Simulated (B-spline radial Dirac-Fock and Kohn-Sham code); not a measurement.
**Form factor and incoherent scattering function of Ac⁶²⁺**

System: Ac⁶²⁺, configuration [Ar] 3d9.

The computed values come from a radial atomic solver: configuration-average Dirac-Fock orbitals. f₀ is the Fourier transform of the spherical electron density, S the Waller-Hartree incoherent function, and s = sin θ/λ.

```tsv
s (Å⁻¹)	f₀	S
0	27.000	0.000
0.05	26.992	0.007
0.1	26.967	0.028
0.15	26.926	0.063
0.2	26.869	0.112
0.25	26.796	0.174
0.3	26.707	0.250
0.35	26.602	0.339
0.4	26.482	0.441
0.45	26.346	0.555
0.5	26.196	0.682
0.6	25.853	0.971
0.7	25.455	1.304
0.8	25.006	1.677
0.9	24.510	2.086
1	23.972	2.527
1.1	23.397	2.995
1.2	22.789	3.486
1.4	21.494	4.517
1.6	20.128	5.588
1.8	18.729	6.670
2	17.333	7.738
2.5	14.046	10.242
3	11.284	12.415
3.5	9.165	14.250
4	7.646	15.793
5	5.886	18.226
6	4.976	20.046
```

f₀ starts at the number of electrons, 27, and has fallen to half at s ≈ 2.60 Å⁻¹. The sum of ⟨r²⟩ over the electrons is 0.4454 bohr².
